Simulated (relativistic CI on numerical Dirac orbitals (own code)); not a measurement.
# Line list: Electric-dipole lines, Ra72+

Method of calculation: Dirac-Coulomb-Breit CI, orbitals from a KLI potential per configuration, model QED, unscaled Slater integrals (own radial code, finite nucleus).

Configuration list (outside the closed core [Ne]): 3s²3p⁴, 3s²3p³3d, 3s3p⁵, 3p⁶, 3s3p⁴3d, 3s3p³3d², 3p⁵3d, 3s²3p²3d4p, 3s²3p³4s, 3s3p³3d4s, 3p⁵4s, 3s²3p³4p, 3p⁵4p, 3s²3p³4d, 3s²3p³4f, 3s3p⁴4s, 3p⁴3d4p, 3s3p⁴4p, 3s3p⁴4d, 3s3p⁴4f, 3s²3p³5s, 3s²3p³5p, 3s²3p²4s4p, 3s²3p³5d, 3s²3p³5f, 3s²3p³5g, 3s3p³4s², 3s3p⁴5s, 3s²3p²3d², 3s²3p3d³, 3s3p²3d³, 3s²3p3d²4s, 3s²3p3d²4p, 3s²3p3d²4d, 3p⁴3d², 3p³3d³, 3p³3d²4s, 3p³3d²4p, 3p³3d²4d, 3s²3p²3d4s, 3s3p²3d²4s, 3s²3p3d4s², 3s²3p3d4s4p, 3s²3p3d4s4d, 3p⁴3d4s, 3p³3d4s², 3p³3d4s4p, 3p³3d4s4d, 3s²3p²4s², 3s3p²3d4s², 3s²3p4s²4p, 3s²3p4s²4d, 3s²3p²4p², 3s²3p3d4p², 3s3p²3d4p², 3s²3p4s4p², 3s²3p4p³, 3s²3p4p²4d, 3s3p³4s4p, 3s3p²3d4s4p, 3s3p²4s²4p, 3s3p²4s4p², 3s3p²4s4p4d. Double excitations out of closed p, d and f shells are left out; levels of such configurations are missing from the list, as are those of other unlisted configurations, and high levels can miss mixing partners. These lack a partner that the ground configuration has and come out too high: 3s²3p³4f, 3s3p⁴4p, 3s3p⁴4d, 3s3p⁴4f, 3s²3p³5s.

| λ vac (nm) | Lower | Upper | A (s⁻¹) | E lower (10³ cm⁻¹) | E upper (10³ cm⁻¹) |
| --- | --- | --- | --- | --- | --- |
| 1.0329 | 3s²3p²3d² ³F2 [11] | 3s²3p3d³ ³D°1 [127] | 2.33e+13 | 4848.4 | 14530.0 |
| 1.0421 | 3s²3p³3d ³D°2 [3] | 3s²3p²3d² ³D1 [63] | 1.96e+13 | 2370.7 | 11967.0 |
| 1.0433 | 3s²3p²3d² ³F3 [13] | 3s²3p3d³ ³F°3 [184] | 9.74e+12 | 6388.0 | 15972.8 |
| 1.0436 | 3s²3p⁴ ³P2 [1] | 3s²3p³3d ³D°1 [33] | 9.61e+12 | 0.0 | 9582.5 |
| 1.0447 | 3s²3p²3d² ¹G4 [15] | 3s²3p3d³ ¹F°3 [188] | 2.30e+13 | 6544.3 | 16116.1 |
| 1.0485 | 3s²3p²3d² ³F3 [13] | 3s²3p3d³ ³D°2 [181] | 2.17e+13 | 6388.0 | 15925.3 |
| 1.0492 | 3s²3p³3d ³F°3 [5] | 3s²3p²3d² ³D2 [64] | 2.19e+13 | 2463.1 | 11994.3 |
| 1.0494 | 3s²3p²3d² ³P1 [16] | 3s²3p3d³ ³D°2 [187] | 1.59e+13 | 6556.5 | 16085.8 |
| 1.0504 | 3s²3p²3d² ³P2 [20] | 3s²3p3d³ ³P°2 [242] | 1.99e+13 | 8114.7 | 17635.3 |
| 1.0510 | 3s²3p³3d ³F°4 [7] | 3s²3p²3d² ³D3 [106] | 2.26e+13 | 3851.4 | 13365.9 |
| 1.0512 | 3s²3p³3d ³D°3 [9] | 3s²3p²3d² ³P2 [114] | 2.30e+13 | 4117.8 | 13631.1 |
| 1.0515 | 3s²3p²3d² ¹G4 [15] | 3s²3p3d³ ³F°4 [185] | 2.35e+13 | 6544.3 | 16054.5 |
| 1.0525 | 3s²3p²3d² ³F4 [19] | 3s²3p3d³ ³F°3 [231] | 1.71e+13 | 8014.9 | 17515.6 |
| 1.0530 | 3s²3p²3d² ³P2 [20] | 3s²3p3d³ ³D°3 [240] | 1.26e+13 | 8114.7 | 17611.3 |
| 1.0539 | 3s²3p³3d ⁵D°4 [34] | 3s²3p²3d² ⁵P3 [317] | 1.95e+13 | 10289.6 | 19778.3 |
| 1.0541 | 3s²3p³3d ³F°3 [5] | 3s²3p²3d² ³F3 [62] | 2.81e+13 | 2463.1 | 11949.8 |
| 1.0556 | 3s²3p³3d ³D°2 [3] | 3s²3p²3d² ³F2 [61] | 1.25e+13 | 2370.7 | 11844.4 |
| 1.0556 | 3s²3p²3d² ³P2 [14] | 3s²3p3d³ ³F°3 [184] | 1.09e+13 | 6499.3 | 15972.8 |
| 1.0563 | 3s²3p³3d ³D°2 [8] | 3s²3p²3d² ³P1 [107] | 2.39e+13 | 3937.4 | 13404.6 |
| 1.0570 | 3s²3p²3d² ³F4 [19] | 3s²3p3d³ ³G°5 [229] | 1.78e+13 | 8014.9 | 17475.4 |
| 1.0577 | 3s²3p⁴ ³P2 [1] | 3s²3p³3d ³S°1 [32] | 1.75e+13 | 0.0 | 9454.2 |
| 1.0582 | 3s²3p³3d ³D°1 [10] | 3s²3p²3d² ¹D2 [116] | 1.87e+13 | 4239.6 | 13689.4 |
| 1.0584 | 3s²3p²3d² ³F4 [19] | 3s²3p3d³ ³F°4 [227] | 2.11e+13 | 8014.9 | 17463.5 |
| 1.0618 | 3s²3p³3d ³D°3 [9] | 3s²3p²3d² ³F3 [110] | 1.69e+13 | 4117.8 | 13535.8 |
| 1.0626 | 3s²3p³3d ³D°3 [9] | 3s²3p²3d² ³F4 [109] | 1.50e+13 | 4117.8 | 13528.6 |
| 1.0638 | 3s²3p³3d ³F°4 [7] | 3s²3p²3d² ³F4 [99] | 2.15e+13 | 3851.4 | 13252.0 |
| 1.0638 | 3s²3p³3d ³D°2 [8] | 3s²3p²3d² ¹D2 [103] | 1.51e+13 | 3937.4 | 13337.2 |
| 1.0651 | 3s²3p³3d ³D°2 [8] | 3s²3p²3d² ³F3 [102] | 1.30e+13 | 3937.4 | 13326.1 |
| 1.0658 | 3s²3p⁴ ³P2 [1] | 3s²3p³3d ³D°2 [31] | 1.84e+13 | 0.0 | 9382.9 |
| 1.0661 | 3s²3p⁴ ¹S0 [2] | 3s²3p³3d ³D°1 [33] | 1.70e+13 | 202.9 | 9582.5 |
| 1.0678 | 3s²3p³3d ³D°1 [10] | 3s²3p²3d² ³D1 [112] | 1.86e+13 | 4239.6 | 13604.6 |
| 1.0708 | 3s²3p³3d ³F°4 [7] | 3s²3p²3d² ³G5 [93] | 8.95e+12 | 3851.4 | 13190.5 |
| 1.0753 | 3s²3p²3d² ³F2 [11] | 3s²3p3d³ ³F°2 [119] | 1.90e+13 | 4848.4 | 14148.0 |
| 1.0765 | 3s²3p⁴ ³P2 [1] | 3s²3p³3d ³D°3 [30] | 1.18e+13 | 0.0 | 9289.7 |
| 1.0774 | 3s²3p²3d² ³F3 [62] | 3s²3p3d³ ³F°3 [379] | 3.35e+13 | 11949.8 | 21231.0 |
| 1.0890 | 3s²3p²3d² ³F3 [13] | 3s²3p3d³ ³H°4 [173] | 7.23e+12 | 6388.0 | 15570.4 |
| 1.0941 | 3s²3p²3d² ³F3 [13] | 3s²3p3d³ ⁵G°3 [171] | 8.75e+12 | 6388.0 | 15528.1 |
| 1.0956 | 3s²3p³3d ³D°2 [3] | 3s3p⁴3d ³D2 [59] | 8.27e+12 | 2370.7 | 11498.1 |
| 1.1052 | 3s²3p³3d ³D°2 [3] | 3s²3p²3d² ⁵G3 [56] | 7.09e+12 | 2370.7 | 11419.1 |
| 1.1068 | 3s²3p³3d ³D°1 [4] | 3s3p⁴3d ³D2 [59] | 8.11e+12 | 2462.7 | 11498.1 |
| 1.1080 | 3s²3p²3d² ¹G4 [15] | 3s²3p3d³ ³I°5 [172] | 9.05e+12 | 6544.3 | 15569.9 |
| 1.1125 | 3s²3p³3d ³F°3 [5] | 3s²3p²3d² ³H4 [57] | 3.85e+12 | 2463.1 | 11452.0 |
| 1.1302 | 3s²3p²3d² ³F2 [11] | 3s3p³3d² ³G°3 [117] | 1.25e+13 | 4848.4 | 13696.7 |
| 1.1510 | 3s²3p²3d² ¹G4 [15] | 3s3p³3d² ³G°5 [159] | 5.64e+12 | 6544.3 | 15232.4 |
| 2.4285 | 3s²3p⁴ ³P2 [1] | 3s²3p³3d ³D°3 [9] | 1.26e+12 | 0.0 | 4117.8 |

Terms are leading LS components. Brackets give the number of a level in order of energy, since labels repeat. The list gives strong lines, with weight on those to low levels, without lines whose two gauges differ by over a factor of 2.5, among the lowest 400 of 10362 levels, so that lines to higher ones, which can be the strongest, are missing. Levels whose partners in the same complex of configurations lie outside the list can be far off, and so can their lines. Rates are taken at the computed energies, electric ones in the length gauge.

At this charge energies of transitions that change n are usually good to better than 1 %, and those within a shell (Δn = 0) to a few per cent.

LS names give the leading component of a level, which can be under half, so a name can repeat, a term be missing and a line seem to break the LS rules.

The calculation behind this took 27 s of wall time on one thread of Arm Neoverse N1. The host was shared, so the time is rough.
